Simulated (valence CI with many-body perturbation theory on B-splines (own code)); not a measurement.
Energy levels of Es58+

Computed by valence CI with perturbative core correlation (CI+MBPT): five valence electrons over a frozen Dirac-Fock core [Kr], a basis of 7 s, 7 p, 8 d, 6 f, 4 g, 1 h functions for each j, with the one-electron correlation potential Σ1 (screened to all orders), the two-electron term Σ2, the three-electron term Σ3, Breit, model QED; selected single and double excitations, second order for the rest (own B-spline code, finite nucleus).

No measured spectrum was set against this ion. As an estimate, large intervals hold to a few tenths of a per cent, small ones and those within an open d or f shell to about a per cent. The list stops below the first excitations out of the core. Only levels of the ground parity were solved; by the run's estimate the other parity begins above the list, which can be wrong where configurations are misplaced.

Levels 1 to 27 of 27, with energies above the lowest level, (4d3/2^4 4d5/2) J=5/2. "Leading %" is the weight of the configuration and term that name the level; weights of strongly mixed levels are sums over their largest components and can fall short. In the jj column 3d3/2^4 stands for four electrons in 3d with j = 3/2.

| No. | Configuration | Term | J | E (cm⁻¹) | Leading % | g | Leading jj |
| --- | --- | --- | --- | --- | --- | --- | --- |
| 1 | 4d⁵ | ²D | 5/2 | 0 | 28 | 1.228 | 4d3/2^4 4d5/2 (99 %) |
| 2 | 4d⁵ | ⁶S | 5/2 | 611190 | 29 | 1.319 | 4d3/2^3 4d5/2^2 (98 %) |
| 3 | 4d⁵ | ⁴G | 7/2 | 664480 | 29 | 1.170 | 4d3/2^3 4d5/2^2 (100 %) |
| 4 | 4d⁵ | ⁴D | 3/2 | 673280 | 37 | 1.113 | 4d3/2^3 4d5/2^2 (99 %) |
| 5 | 4d⁵ | ²H | 11/2 | 675310 | 47 | 1.090 | 4d3/2^3 4d5/2^2 (100 %) |
| 6 | 4d⁵ | ²G | 9/2 | 699660 | 37 | 1.127 | 4d3/2^3 4d5/2^2 (99 %) |
| 7 | 4d⁵ | ²D | 5/2 | 718250 | 41 | 1.119 | 4d3/2^3 4d5/2^2 (99 %) |
| 8 | 4d⁵ | ²F | 7/2 | 736580 | 40 | 1.056 | 4d3/2^3 4d5/2^2 (99 %) |
| 9 | 4d⁵ | ²S | 1/2 | 740650 | 37 | 1.703 | 4d3/2^3 4d5/2^2 (98 %) |
| 10 | 4d⁵ | ²D | 3/2 | 826470 | 67 | 0.810 | 4d3/2^3 4d5/2^2 (98 %) |
| 11 | 4d⁵ | ⁶S | 5/2 | 1268800 | 40 | 1.344 | 4d3/2^2 4d5/2^3 (98 %) |
| 12 | 4d⁵ | ⁴D | 7/2 | 1313100 | 52 | 1.209 | 4d3/2^2 4d5/2^3 (100 %) |
| 13 | 4d⁵ | ⁴G | 11/2 | 1319100 | 51 | 1.094 | 4d3/2^2 4d5/2^3 (100 %) |
| 14 | 4d⁵ | ⁴G | 9/2 | 1326300 | 65 | 1.142 | 4d3/2^2 4d5/2^3 (99 %) |
| 15 | 4d⁵ | ⁴D | 1/2 | 1346500 | 79 | 0.408 | 4d3/2^2 4d5/2^3 (99 %) |
| 16 | 4d⁵ | ²I | 13/2 | 1347000 | 100 | 1.068 | 4d3/2^2 4d5/2^3 (100 %) |
| 17 | 4d⁵ | ⁴P | 3/2 | 1355800 | 54 | 1.157 | 4d3/2^2 4d5/2^3 (99 %) |
| 18 | 4d⁵ | ²F | 5/2 | 1359200 | 42 | 1.019 | 4d3/2^2 4d5/2^3 (99 %) |
| 19 | 4d⁵ | ²H | 9/2 | 1387900 | 52 | 1.102 | 4d3/2^2 4d5/2^3 (100 %) |
| 20 | 4d⁵ | ²G | 7/2 | 1397800 | 61 | 0.983 | 4d3/2^2 4d5/2^3 (100 %) |
| 21 | 4d⁵ | ²D | 3/2 | 1404700 | 81 | 0.866 | 4d3/2^2 4d5/2^3 (98 %) |
| 22 | 4d⁵ | ⁴F | 5/2 | 1404900 | 66 | 1.052 | 4d3/2^2 4d5/2^3 (99 %) |
| 23 | 4d⁵ | ⁴P | 1/2 | 1435300 | 51 | 1.735 | 4d3/2^2 4d5/2^3 (96 %) |
| 24 | 4d⁵ | ²G | 7/2 | 1439300 | 49 | 1.027 | 4d3/2^2 4d5/2^3 (99 %) |
| 25 | 4d⁵ | ²G | 9/2 | 1479700 | 81 | 1.102 | 4d3/2^2 4d5/2^3 (99 %) |
| 26 | 4d⁵ | ²P | 3/2 | 1544600 | 74 | 1.178 | 4d3/2^2 4d5/2^3 (99 %) |
| 27 | 4d⁵ | ²D | 5/2 | 1568700 | 83 | 1.175 | 4d3/2^2 4d5/2^3 (98 %) |

The ionisation energy to 4d⁴ ³P0 of the next ion comes out as 3696.4 eV (NIST: 3694 ± 6 eV (theoretical)). All 27 levels together are meant to be complete up to 1676800 cm⁻¹.

The run behind this took 3.5 min on one thread of Arm Neoverse V2. The host was shared with other jobs, which can slow a run.
